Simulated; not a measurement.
Gas-phase electronic energies from the program, PBE0-D4/def2-TZVP geometries. CCSD(T)/CBS adds triple-zeta CCSD(T) − MP2 to the extrapolated MP2 energy (def2 sets, frozen cores). This one scheme is used for every species. Functionals use def2-TZVPP. Each species was taken in one conformer, which may not be the lowest.

Reaction (redistribution): `C=NB(F)Cl` + `BN` → `NB(F)Cl` + `BN=C`

`C=NB(F)Cl`:

Z-matrix (Å, degrees):
```
C
N 1 1.243
H 1 1.094 2 120.8
H 1 1.097 2 122.8 3 180.0
B 2 1.384 1 150.5 3 -178.2
Cl 5 1.761 2 120.4 1 89.1
F 5 1.326 2 120.9 1 -95.8
```

`BN`:

Cartesian coordinates in Å:
```
B 0.616 -0.172 0.240
N -0.633 0.176 -0.247
H 0.707 -0.583 1.361
H 1.571 -0.052 -0.471
H -0.783 0.529 -1.177
H -1.477 0.101 0.295
```

`NB(F)Cl`:

Z-matrix (Å, degrees):
```
N
B 1 1.388
H 1 1.003 2 122.7
H 1 1.005 2 122.0 3 180.0
F 2 1.328 1 120.6 3 -180.0
Cl 2 1.766 1 121.2 3 -0.0
```

`BN=C`:

Cartesian coordinates in Å:
```
B -0.238 -1.088 -0.676
N 0.009 0.040 0.025
C 0.235 1.076 0.669
H 0.339 -1.258 -1.711
H -1.023 -1.876 -0.236
H 1.028 1.119 1.421
H -0.350 1.987 0.508
```

| level | ΔE (kcal/mol) |
| --- | --- |
| r2SCAN0-D4 | -6.6 |
| revPBE | -6.8 |
| BLYP | -6.6 |
| MP2/CBS(def2) | -5.1 |

(1) What does CCSD(T)/CBS give? (Estimate.)

(2) What do rigid-rotor, harmonic-oscillator terms from PBE0-D4/def2-TZVP frequencies (298.15 K, 1 bar) make of the CCSD(T)/CBS value? (Estimate.)

Largest T1 diagnostic among the species: 0.016.

## Answers

(1) Computed: -5.4 kcal/mol. The listed levels differ from it by -1.2, -1.4, -1.2, 0.3 kcal/mol.

(2) The program gave: ΔZPE = -0.2 kcal/mol, ΔH = -5.8 kcal/mol, ΔS = -4 J/(mol·K), ΔG = -5.5 kcal/mol.

Leaving LDA and LC-ωPBE aside and taking each functional with its dispersion term where it has one, the values, not all of them listed here, spread over 2.0 kcal/mol, from r2SCAN-D4 to ωB97X-V. LDA lies −1.7 kcal/mol from PBE without D4. From BLYP to BHLYP (50 % exact exchange), in def2-TZVPP and without D4, ΔE moves by +1.1 kcal/mol. In def2-TZVPP, CCSD(T) changes the Hartree–Fock value by −1.2 kcal/mol (the triples alone add −0.1 kcal/mol) and MP2 changes it by −1.0 kcal/mol.

CCSD(T)/CBS has its own doubt, a few kJ/mol and more with outer-core shells, so smaller differences from it don't rank the levels.

Wall-clock times of runs on species here (6 to 7 atoms): PBE0-D4/def2-TZVPP single point (4 runs), 0.65 to 2.6 s each; LC-wPBE/def2-TZVPP single point (2 runs), 1.4 to 2.4 s each; r2SCAN0-D4/def2-TZVPP single point (4 runs), 1.1 to 5.5 s each; wB97X-V/def2-TZVPP single point (4 runs), 1.8 to 10 s each; CCSD(T)/def2-TZVPP single point (4 runs), 2.1 to 78 s each; PBE0-D4/def2-TZVP vibrational analysis (4 runs), 9 to 99 s each. They ran on 2 threads of Arm Neoverse V1 or Arm Neoverse V2 (where recorded). Some hosts were shared, and the program was a development build.
